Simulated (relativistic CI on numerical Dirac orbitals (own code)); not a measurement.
**Slater and spin-orbit integrals, Es31+**

Method of calculation: Dirac-Coulomb-Breit CI, orbitals from a KLI potential per configuration, a model potential for QED, unscaled Slater integrals (own radial code, finite nucleus).

Slater integrals F^k, G^k are unscaled and averaged over j, outside the closed core [Kr] 4d10 4f14; ζ comes from projecting the Hamiltonian with its Breit term on Σ l·s of the shell.

- 5s2.5p5.5d: ζ(5p) = 589930, F^2(5p,5d) = 166170, G^1(5p,5d) = 205980, G^3(5p,5d) = 131880, ζ(5d) = 61732 cm⁻¹; <r>(5p) = 0.5945, <r^2>(5p) = 0.3958, <r>(5d) = 0.6452, <r^2>(5d) = 0.4678 (bohr units).
- 5s.5p6.5d: G^2(5s,5d) = 152630, ζ(5d) = 61687 cm⁻¹; <r>(5s) = 0.5463, <r^2>(5s) = 0.3328, <r>(5d) = 0.645, <r^2>(5d) = 0.4676 (bohr units).
- 5s2.5p5.5f: ζ(5p) = 591020, F^2(5p,5f) = 155320, G^2(5p,5f) = 143720, G^4(5p,5f) = 100630, ζ(5f) = 10542 cm⁻¹; <r>(5p) = 0.5944, <r^2>(5p) = 0.3957, <r>(5f) = 0.6897, <r^2>(5f) = 0.5393 (bohr units).

Averages of the first 10 configurations, taken without configuration mixing, which lowers the lowest level and can move excited configurations by several eV; other configurations of the list can lie among them:

```csv
Configuration,Parity,States,Average energy above the lowest level (eV)
5s2.5p6,even,1,0.2
5s2.5p5.5d,odd,60,173.4
5s.5p6.5d,even,20,337.1
5s2.5p5.5f,even,84,342.3
5s2.5p5.5g,odd,108,490.3
5s.5p6.5f,odd,28,506.5
5s2.5p5.6s,odd,12,372.3
5s.5p6.5g,even,36,654.7
5s2.5p5.6p,even,36,443.4
5p6.5d2,even,45,677.8
```

Cost: the calculation behind this took 1.4 s on one thread of Arm Neoverse V2. The host was shared with other jobs, which can slow a run.
